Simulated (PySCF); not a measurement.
# Steps of a relaxation of [Sm(NCS)2]+

[Sm(NCS)2]+ (singlet in the valence; each metal's 4f electrons, 5 of them, lie in its core potential, out of spins and levels). PySCF 2.14.0, RKS PBE0, Sm lcecp-1-SVP with ECP51, N def2-SVP, C def2-SVP, S def2-SVP; non-relativistic Hamiltonian with scalar-relativistic core potentials where named; density fitting; no spin-orbit coupling. Origin of the start: template. Columns: position (Å) and force (eV/Å). Energies are counted from the last step; some of the 17 steps are shown. Forces carry noise of the integration grid, about 0.01 to 0.03 eV/Å.

Run from Python with OMP_NUM_THREADS=2. Where DIIS fails, smearing, a level shift and second-order steps follow.
It took 110 s on 2 threads of Arm Neoverse V1, with other jobs on the host, from the converged density of the start.

```xyz
7
step 0  E = 1.118 eV
Sm    0.0000    0.0000   -0.7371     0.00    0.00    2.29
N     2.1710    0.0000    0.2345    -4.39    0.00   -2.03
C     3.2572    0.0000    0.7206     3.50    0.00    1.69
S     4.7267    0.0000    1.3782    -1.76    0.00   -0.81
N    -2.1710    0.0000    0.2345     4.39    0.00   -2.03
C    -3.2572    0.0000    0.7206    -3.50    0.00    1.69
S    -4.7267    0.0000    1.3782     1.76    0.00   -0.81
```

```xyz
7
step 5  E = 0.052 eV
Sm    0.0000    0.0000   -0.9232     0.00    0.00    0.07
N     1.8300    0.0000    0.1842    -0.40    0.00   -0.17
C     2.8983    0.0000    0.7669     0.57    0.00    0.25
S     4.2923    0.0000    1.4752    -0.37    0.00   -0.12
N    -1.8300    0.0000    0.1842     0.40    0.00   -0.17
C    -2.8983    0.0000    0.7669    -0.57    0.00    0.25
S    -4.2923    0.0000    1.4752     0.37    0.00   -0.12
```

```xyz
7
step 11  E = 0.005 eV
Sm    0.0000    0.0000   -1.1871     0.00    0.00   -0.02
N     1.7541    0.0000    0.0105     0.01    0.00   -0.03
C     2.7010    0.0000    0.7819    -0.32    0.00   -0.15
S     3.8974    0.0000    1.7657     0.27    0.00    0.18
N    -1.7541    0.0000    0.0105    -0.01    0.00   -0.03
C    -2.7010    0.0000    0.7819     0.32    0.00   -0.15
S    -3.8974    0.0000    1.7657    -0.27    0.00    0.18
```

**Question.** Where does the relaxation end?

**Answer.** It converges at step 16 in C2v:
```xyz
7
step 16  E = 0
Sm    0.0000    0.0000   -1.2536
N     1.7301    0.0000   -0.0255
C     2.6362    0.0000    0.7926
S     3.7997    0.0000    1.8244
N    -1.7301    0.0000   -0.0255
C    -2.6362    0.0000    0.7926
S    -3.7997    0.0000    1.8244
```

**Question.** How did the contacts change?

**Answer.** 
```tsv
contact	start (Å)	end (Å)
Sm1–N2 (NCS)	2.378	2.122
Sm1–N5 (NCS)	2.378	2.122
```


An lcecp potential fixes the number of 4f electrons, so in runs with it no electron can move into or out of that shell.
